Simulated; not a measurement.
Reactions of `BN=CC`.

Isolated molecules relaxed with PBE0-D4/def2-TZVP; ΔE leaves out vibrations. CBS: MP2 limit from def2 TZ/QZ plus the TZ coupled-cluster correction, frozen cores. This one scheme is used for every species, atoms too. No spin–orbit coupling; open shells (•) take unrestricted orbitals. Spin–orbit coupling would lower the free atoms: a little for B, C. One conformer a species, not always the lowest.

(1) Order these by ΔE at CCSD(T)/CBS, lowest first. (Estimate.)
A. `BN=CC` → B• + 2 C• + 6 H• + N•
B. `BN=CC` → `CB1CN1`
C. `BN=CC` → `B1CCN1`
D. `BN=CC` + `C=CO[SiH2]F` → `BC(=C)O[SiH2]F` + `CC=N`
E. `BN=CC` → `BN=C` + `[CH2]` (triplet)
F. `BN=CC` + H₂ → `BN=C` + CH₄
G. `BN=CC` + `C[O][AlH][NH2]` → `B[O][AlH][NH2]` + `C/C=N/C`
H. `BN=CC` + `CC(C)C` → `BCC(C)C` + `CC=N`

Largest T1 diagnostic: 0.016, for `BN=C`.

Results:

(1) G (-71.8 kJ/mol), F (-43.2 kJ/mol), C (-18.0 kJ/mol), B (+29.4 kJ/mol), D (+96.4 kJ/mol), H (+120.1 kJ/mol), E (+459.9 kJ/mol), A (+3909.6 kJ/mol).

Wall times of runs on species here: PBE0-D4/def2-TZVP vibrational analysis (12 runs), 0.15 s to 4.3 min each. They ran on 2 to 4 threads of various AMD EPYC, Arm Neoverse and Intel Xeon processors (where recorded). Some shared hosts; development build.
